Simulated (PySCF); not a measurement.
Molecule: `[SiH3][Si@@H]([GeH3])C1CC1`, C$_{3}$H$_{12}$GeSi$_{2}$.

Cartesian coordinates in Å; atom numbers follow the order of the lines, from 1:
```xyz
18

Si    2.3363    1.1343    0.5258
Si    0.1249    0.4170    0.5729
Ge   -1.4235    2.1573    0.2304
C    -0.1925   -0.9060   -0.7386
C     0.1660   -2.3347   -0.4512
C    -1.2687   -1.9311   -0.5221
H     2.6837    1.7669   -0.7508
H     3.2961    0.0464    0.7310
H     2.5883    2.1305    1.5705
H    -0.2336   -0.2100    1.8620
H    -1.2793    2.9033   -1.0658
H    -1.3297    3.2615    1.2444
H    -2.8875    1.8178    0.2481
H    -0.0538   -0.5921   -1.7682
H     0.5732   -2.9393   -1.2485
H     0.5779   -2.5704    0.5191
H    -1.8556   -2.2523   -1.3703
H    -1.8308   -1.8928    0.3997
```

Frames of a GFN2-xTB Langevin trajectory at 300 K; GIAO PBE0/pcSseg-1 shieldings in PySCF, gas phase, non-relativistic; equivalent atoms averaged within each frame.

Chemical shifts δ = σref − σ; TMS for 29Si (349.16 ppm) and 13C (186.93 ppm) and 1H (31.72 ppm); 73Ge (1330.96 ppm) against GeMe4, all at this level. The references are static minima.

**Question.** How do the shifts (ppm) fluctuate along the trajectory?

**Answer.** 
```tsv
time (fs)	Si2	Si1	Ge3	C5	C6	C4	H10	H7/H8/H9	H11/H12/H13	H15
250	-56.4	-109.1	-386	12.8	12.0	-6.7	4.39	3.87	3.16	2.20
425	-38.5	-99.4	-348	10.3	14.8	-1.7	4.54	4.06	4.62	1.66
625	-70.7	-108.5	-350	11.3	5.9	-0.4	3.97	3.90	4.26	0.80
800	-57.3	-120.4	-380	10.4	7.1	-6.3	4.32	3.51	2.91	0.85
1000	-70.7	-116.7	-367	9.1	7.6	0.7	4.70	3.63	3.27	1.69
mean of frames	-58.7	-110.8	-366	10.7	9.5	-2.9	4.38	3.79	3.64	1.44
standard deviation	13.2	8.1	17	1.4	3.8	3.4	0.27	0.22	0.75	0.60
```

5 frames give an uncertainty of the mean of about the standard deviation over 2.2 at best, since frames this close in time may not be independent; classical motion lacks zero-point vibration, and the reference would need the same averaging.

Cost: 5 timed runs behind this (PBE0/pcSseg-1 NMR shielding; inputs of 18 atoms) needed 72 to 75 s of wall time each (median 72 s), on one thread of AMD EPYC. The hosts were shared, so the times are rough.
